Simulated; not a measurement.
Constitutional and geometric isomers with formula C2H2ClF. Gas-phase values, no solvent. Strings in code marks are SMILES.

Quantity: electronic energy of isomers of C2H2ClF relative to `C=C(F)Cl`, in eV.

Case: `F/C=C/Cl`. Geometry of `F/C=C/Cl` (neutral, multiplicity 1, Å):

```xyz
6

F     -1.7615     0.4409     0.0007
C     -0.6342    -0.2704    -0.0005
C      0.5415     0.3303     0.0006
Cl     2.0010    -0.5658    -0.0010
H     -0.7932    -1.3417    -0.0023
H      0.6464     1.4067     0.0024
```

Q: What electronic energy of isomers of C2H2ClF relative to `C=C(F)Cl` does frozen-core CCSD(T)/cc-pVQZ // PBE0-D4/def2-TZVP give?

A: 0.127 eV.
